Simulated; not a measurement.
HfCp2Br2 (C₁₀H₁₀Br₂Hf), relaxed as a singlet with RKS PBE-D4/def2-SVP, starting from the GFN2-xTB geometry. Force threshold 0.03 eV/Å.

In the def2 sets Hf takes a core potential; there is no spin–orbit coupling. The relaxation made no stability test and no search for a lower SCF solution.

Start:

```xyz
23

Hf   -0.593   -0.252    0.187
C     1.086   -0.269   -1.580
C    -0.158   -0.210   -2.253
C    -0.801   -1.458   -2.083
C     0.027   -2.275   -1.299
C     1.185   -1.541   -0.960
H     1.888    0.449   -1.679
H    -0.487    0.583   -2.914
H    -1.727   -1.758   -2.553
H    -0.151   -3.315   -1.065
H     2.068   -1.944   -0.481
C     1.282    0.959    1.216
C     0.505    0.519    2.311
C    -0.727    1.207    2.279
C    -0.707    2.087    1.179
C     0.524    1.929    0.508
H     2.329    0.736    1.061
H     0.839   -0.141    3.100
H    -1.506    1.144    3.026
H    -1.462    2.826    0.949
H     0.893    2.570   -0.281
Br   -2.997    0.313   -0.341
Br   -1.312   -2.162    1.672
```

Question: Estimate the energy that the relaxation releases and the steps that it takes.

Answer: 37.9 kJ/mol, in 5 steps; 39 s on 4 threads of Arm Neoverse V1 on a shared host. No frequencies were taken in this run, so the end may be a saddle point.

Question: Does the start keep its bonding?

Answer: By distances, no bond broke or formed. The bond that changes most is Hf1–C2, from 2.44 to 2.52 Å (atoms count from 1).

Question: Predict the relaxed structure.

Answer: 
```xyz
23

Hf   -0.611   -0.261    0.187
C     1.133   -0.263   -1.639
C    -0.128   -0.198   -2.296
C    -0.803   -1.441   -2.078
C     0.033   -2.261   -1.278
C     1.224   -1.527   -0.980
H     1.901    0.518   -1.643
H    -0.516    0.650   -2.874
H    -1.805   -1.699   -2.438
H    -0.209   -3.266   -0.915
H     2.069   -1.889   -0.381
C     1.316    0.972    1.232
C     0.530    0.517    2.327
C    -0.726    1.194    2.283
C    -0.705    2.090    1.176
C     0.545    1.944    0.511
H     2.337    0.651    0.997
H     0.824   -0.243    3.060
H    -1.568    1.035    2.968
H    -1.524    2.750    0.868
H     0.871    2.505   -0.373
Br   -3.004    0.454   -0.467
Br   -1.185   -2.235    1.751
```
Bond lengths: 10 × C–C 1.42 to 1.43 Å; 10 × C–Hf 2.51 to 2.56 Å; 2 × Br–Hf 2.58 Å; 10 × C–H 1.10 Å.
